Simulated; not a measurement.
The numbers below are computed, except where a source is named.
Species: the dubnium ion Db6+. Configuration: [Rn] 5f13. Code: a radial shooting solver on a logarithmic mesh with Libxc functionals. Model: Dirac Kohn-Sham, XLYP, spin-unpolarised, spherical densities, point nucleus; open shells fill j = l - 1/2 first.

Unscreened Slater integrals over Kohn-Sham orbitals (cm^-1). Large and small components are both included.

| integral | value |
|---|---|
| F0(5f7/2,5f7/2) | 225530 |
| F2(5f7/2,5f7/2) | 113950 |
| F4(5f7/2,5f7/2) | 75325 |
| F6(5f7/2,5f7/2) | 55686 |
| F0(5f7/2,5f5/2) | 228210 |
| F2(5f7/2,5f5/2) | 115270 |
| F4(5f7/2,5f5/2) | 76213 |
| G2(5f7/2,5f5/2) | 115010 |
| G4(5f7/2,5f5/2) | 76071 |
| G6(5f7/2,5f5/2) | 56253 |
| F0(5f7/2,6p3/2) | 164370 |
| F2(5f7/2,6p3/2) | 67658 |
| G2(5f7/2,6p3/2) | 35521 |
| G4(5f7/2,6p3/2) | 27760 |
| F0(5f7/2,6p1/2) | 186300 |
| G4(5f7/2,6p1/2) | 42910 |
| F0(5f5/2,5f5/2) | 231010 |
| F2(5f5/2,5f5/2) | 116740 |
| F4(5f5/2,5f5/2) | 77230 |
| F0(5f5/2,6p3/2) | 165230 |
| F2(5f5/2,6p3/2) | 66696 |
| G2(5f5/2,6p3/2) | 33549 |
| G4(5f5/2,6p3/2) | 26458 |
| F0(5f5/2,6p1/2) | 187610 |
| G2(5f5/2,6p1/2) | 55368 |
| F0(6p3/2,6p3/2) | 141400 |
| F2(6p3/2,6p3/2) | 78093 |
| F0(6p3/2,6p1/2) | 151980 |
| G2(6p3/2,6p1/2) | 74695 |
| F0(6p1/2,6p1/2) | 167020 |

Run time: the calculation behind this took 0.24 s of wall time on one thread (processor not recorded).
